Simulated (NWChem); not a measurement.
Species: C2H4AgCl; SMILES of its parts C=C.[Ag][Cl]

```xyz
8

Ag     0.0000     0.0000     0.0541
Cl     0.0000     0.0000    -2.2294
C      0.0000     0.6904     2.1855
C      0.0000    -0.6904     2.1855
H     -0.9378     1.2620     2.2823
H      0.9378     1.2620     2.2823
H      0.9378    -1.2620     2.2823
H     -0.9378    -1.2620     2.2823
```
Atoms are numbered in this order, from 1.

Results from NWChem. The geometry was optimised at PBE-D3(BJ)/def2-SVP. def2 effective core potentials on Ag; no spin-orbit coupling. Level B3LYP/def2-SVP: energy and gradient on several grids; changes count from the extra-fine grid, which is no exact limit either.

Problem. Which is the coarsest grid (fine; xcoarse; xfine; coarse; medium) from which on the energy stays within 50 μHa and each gradient component within 100 μHa/bohr of xfine?

Solution. medium.
```tsv
grid	size of the energy change (μHa)	largest change of a gradient component (μHa/bohr)	time, medium = 1 (rough)
xcoarse	100	6000	about 1
coarse	40	500	about 1
medium	< 10	50	about 1
fine	< 10	< 30	about 1
xfine	< 10	< 30	2
```
